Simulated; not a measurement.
Reactions of ClH2NSn, SMILES `[NH2][Sn][Cl]`.

Program: an electronic-structure code. Geometries: PBE0-D4/def2-TZVP. ΔE: electronic, gas phase. CCSD(T)/CBS is the MP2 limit (def2-TZVPP, def2-QZVPP) plus CCSD(T) − MP2 in def2-TZVPP, frozen cores. This one scheme is used for every species. Functionals use def2-TZVPP. B3LYP here is the variant with VWN-RPA as its local correlation; programs differ in this. Elements past krypton have def2 core potentials. For Br, Ge, Sn outer-core shells are correlated without core-valence functions, which leaves a few kJ/mol of doubt a bond. Scalar relativity is left out up to krypton. Each species was taken in one conformer, which may not be the lowest.

```csv
reaction,CCSD(T)/CBS(def2) (eV)
`[NH2][Sn][Cl]` + `C[O][Al]([F])[O][SiH3]` → `[NH2][Sn][O][SiH3]` + `C[O][Al]([F])[Cl]`,?
`[NH2][Sn][Cl]` + `[SiH3]N[SiH3]` → `[NH2][Sn][N]([SiH3])[SiH3]` + HCl,0.81
`[NH2][Sn][Cl]` + `Cl[SiH2]C[SiH2]Cl` → `[Cl][Sn][Cl]` + `N[SiH2]C[SiH2]Cl`,-0.35
`[NH2][Sn][Cl]` + `CC(C)[O][AlH][Cl]` → `CC(C)[O][Sn][Cl]` + `[NH2][AlH][Cl]`,0.15
`[NH2][Sn][Cl]` + `CC[Si](N)(O)Cl` → `C[CH2][Sn][NH2]` + `N[Si](O)(Cl)Cl`,0.82
`[NH2][Sn][Cl]` + silanol → `[NH2][Sn][O][SiH3]` + HCl,?
`[NH2][Sn][Cl]` + HBr → `[Cl][Sn][Br]` + NH₃,-1.04
`[NH2][Sn][Cl]` + `C#C[SiH](C)OC` → `C[O][Sn][NH2]` + `C#C[SiH](C)Cl`,?
`[NH2][Sn][Cl]` + CH₃OH → `C[O][Sn][Cl]` + NH₃,-0.33
`[NH2][Sn][Cl]` + `[CH3][Ge]([CH3])([F])[F]` → `[CH3][Sn][Cl]` + `[CH3][Ge]([NH2])([F])[F]`,0.56
```

(1) Fill in the missing values. (Best estimate.)

Largest T1 diagnostic: 0.017, for `C[O][Sn][NH2]`.

Results:

(1) The calculation gave: `[NH2][Sn][Cl]` + `C[O][Al]([F])[O][SiH3]` → `[NH2][Sn][O][SiH3]` + `C[O][Al]([F])[Cl]`: +0.49 eV; `[NH2][Sn][Cl]` + silanol → `[NH2][Sn][O][SiH3]` + HCl: +0.52 eV; `[NH2][Sn][Cl]` + `C#C[SiH](C)OC` → `C[O][Sn][NH2]` + `C#C[SiH](C)Cl`: +0.77 eV.

Wall-clock times of runs on species here (2 to 14 atoms): PBE0-D4/def2-TZVPP single point (28 runs), 0.2 to 13 s each on 2 to 4 threads, plus one NVIDIA H100 GPU for 4 of the runs; PBE0-D4/def2-TZVP vibrational analysis (23 runs), 1.5 s to 2.9 min each on 2 to 4 threads, plus one NVIDIA H100 GPU for 4 of the runs. They ran on various AMD EPYC, Arm Neoverse and Intel Xeon processors (where recorded). Some hosts and some GPUs were shared, so the times are rough. The program was a development build.
